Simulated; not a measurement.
Stepwise reaction of `C[SiH2][O][GeH2][CH3]` with hydrogen, as a gas-phase model of exchange steps in deposition or etching. ΔE in kJ/mol.

Computed with an electronic-structure code on PBE0-D4/def2-TZVP structures; ΔE is electronic, products minus reactants. CBS: MP2 limit from def2 TZ/QZ plus the TZ coupled-cluster correction, frozen cores. This one scheme is used for every species. Functionals use def2-TZVPP. B3LYP here is the variant with VWN-RPA as its local correlation; programs differ in this. For Ge outer-core shells are correlated without core-valence functions, which leaves a few kJ/mol of doubt a bond. Scalar relativity is left out up to krypton. Each species was taken in one conformer, which may not be the lowest.

```tsv
step	reaction	PBE-D4	B3LYP-D4	ωB97M-V	CCSD(T)/CBS
2	`C[SiH2][O][GeH3]` + H₂ → `[SiH3][O][GeH3]` + CH₄	-15.8	-21.5	-18.0	-18.0
```

Problem. Give the row of step 1, `C[SiH2][O][GeH2][CH3]` + H₂ → `C[SiH2][O][GeH3]` + CH₄. (Best estimate.)

Solution. The program gave:
```json
{"step": "1", "reaction": "`C[SiH2][O][GeH2][CH3]` + H₂ → `C[SiH2][O][GeH3]` + CH₄", "PBE-D4": "-29.4", "B3LYP-D4": "-33.5", "ωB97M-V": "-31.5", "CCSD(T)/CBS": "-27.7"}
```

Problem. By hand: ΔE of the 2 steps together at CCSD(T)/CBS.

Solution. (-27.7) + (-18.0) = -45.7 kJ/mol, or -22.9 kJ/mol a step.

In ΔE each step is higher than the one before. All are downhill at CCSD(T)/CBS. PBE-D4 differs from CCSD(T)/CBS by -1.7 to 2.2 kJ/mol a step. Isolated molecules leave out the surface, adducts and barriers. Largest T1 diagnostic: 0.012.

Wall-clock times of runs on species here (2 to 15 atoms): PBE-D4/def2-TZVPP single point (5 runs), 0.1 to 8 s each on 2 to 4 threads, plus one NVIDIA H100 GPU for one of the runs; PBE0-D4/def2-TZVP vibrational analysis (4 runs), 0.15 s to 2.5 min each on 2 to 4 threads. They ran on AMD EPYC 7R13 or Arm Neoverse V2 (where recorded). Some hosts and some GPUs were shared, so the times are rough. The program was a development build.
